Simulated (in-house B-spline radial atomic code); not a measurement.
Atomic self-consistent-field run: Db⁺ (an excited or competing configuration). Level of theory: Dirac-Hartree-Fock, average of the jj configuration, Fermi nucleus of rms radius 5.95995 fm; calculated with an all-electron radial atomic-structure program (B-spline basis).

In the input, a minus or plus after the letter marks the j = l - 1/2 or j = l + 1/2 subshell.

Command:
```bash
python run_scf.py task.json out
```
Settings (nuclear radius in fm, mass in u):
```
Z                105
configuration    1s2 2s2 2p6 3s2 3p6 3d10 4s2 4p6 4d10 4f14 5s2 5p6 5d10 5f-6 5f+7 6s2 6p6 6d-2 7s2 8p+1
hamiltonian      dirac
method           hf
spin_polarised   False
nucleus          fermi
rms_radius       5.95995
atomic_mass      268.12567
speed_of_light   137.035999084
```

Output (hartree, bohr):
```
 radial grid: 80 intervals, B-splines of order 8, outer radius 60 bohr

 iter        energy (Eh)    residual
    1      -39691.727660    3.09e+00
    2      -39696.347690    2.75e-01
    3      -39696.804340    9.15e-02
    4      -39696.829752    3.69e-02
    5      -39696.833488    7.29e-03
    6      -39696.833815    8.69e-04
    7      -39696.833822    7.11e-05
    8      -39696.833822    2.65e-05
    9      -39696.833822    5.28e-06
   10      -39696.833822    1.14e-06
   11      -39696.833822    4.25e-08

 total energy                    -39696.83382
 kinetic                           53046.3551
 electron-nucleus                -106539.3161
 electron-electron                 13796.1271

 first-order corrections (not in the total)
   Gaunt                            68.8761
   retardation                      -7.1057
   frequency dependence             -1.8994
   self-energy                      62.1044
   Uehling                         -19.4724
   Wichmann-Kroll                    1.1791
   recoil                            0.0423

 orbital      occ     eigenvalue          <r>       <r^2>       <1/r>       r_max    small
 1s1/2      2.000     -5955.6619    0.0110599 0.000175786     159.103    0.006221  1.75e-01
 2s1/2      2.000     -1182.1246    0.0454592  0.00252676     41.6484     0.03909  4.24e-02
 2p1/2      2.000     -1145.1387    0.0359812  0.00167873     41.7857      0.0266  4.28e-02
 2p3/2      4.000      -866.6655    0.0481188  0.00282792      26.599     0.03736  3.38e-02
 3s1/2      2.000      -314.9208       0.1194   0.0165011     14.8414      0.1115  1.48e-02
 3p1/2      2.000      -297.7861     0.111209   0.0145973     14.7815      0.1022  1.48e-02
 3p3/2      4.000      -230.9209     0.132786   0.0205576     10.7554      0.1231  1.22e-02
 3d3/2      4.000      -204.6893     0.113764   0.0152057     10.6359     0.09377  1.21e-02
 3d5/2      6.000      -192.4488     0.119844   0.0167473      9.9533      0.0991  1.15e-02
 4s1/2      2.000       -88.9031     0.256895   0.0746875     6.33719       0.247  5.63e-03
 4p1/2      2.000       -80.7781     0.253325   0.0732455     6.23595      0.2419  5.54e-03
 4p3/2      4.000       -62.0359     0.292686    0.097405     4.89476      0.2803  4.58e-03
 4d3/2      4.000       -49.3854     0.285409    0.093856     4.71692      0.2668  4.34e-03
 4d5/2      6.000       -46.1423      0.29652    0.101069     4.47467      0.2773  4.12e-03
 4f5/2      6.000       -29.5054     0.277415   0.0890477     4.23876      0.2295  3.75e-03
 4f7/2      8.000       -28.5788      0.28289   0.0924753     4.14589      0.2341  3.66e-03
 5s1/2      2.000       -22.6746     0.519442    0.301762     2.86822      0.4991  1.98e-03
 5p1/2      2.000       -19.1550     0.532697    0.318811     2.75647      0.5072  1.87e-03
 5p3/2      4.000       -14.1103     0.612435    0.420996     2.25199      0.5808  1.51e-03
 5d3/2      4.000        -8.9248     0.661434    0.496537     2.03531      0.6088  1.27e-03
 5d5/2      6.000        -8.1138     0.687911    0.536702       1.937      0.6318  1.19e-03
 5f5/2      6.000        -2.1348     0.863765    0.879755     1.50986      0.7116  7.64e-04
 5f7/2      7.000        -1.9793     0.881547    0.915945     1.47666      0.7257  7.37e-04
 6s1/2      2.000        -4.3599      1.11108     1.37907     1.23291       1.027  5.27e-04
 6p1/2      2.000        -3.1482       1.2101     1.64558     1.12006       1.095  4.46e-04
 6p3/2      4.000        -2.1243      1.44411     2.34314    0.899813        1.29  3.10e-04
 6d3/2      2.000        -0.8643       1.9664     4.43403    0.650716       1.635  1.63e-04
 7s1/2      2.000        -0.7653      2.76183     8.50364    0.459291       2.469  8.44e-05
 8p3/2      1.000        -0.1640      8.95087     88.9489    0.140455       8.617  9.57e-06
```

Time taken, with all properties: 2.4 s on 1 thread of Arm Neoverse V1 (shared host).

For the Dirac Hamiltonian the kinetic term is c α·p + (β - 1)c².
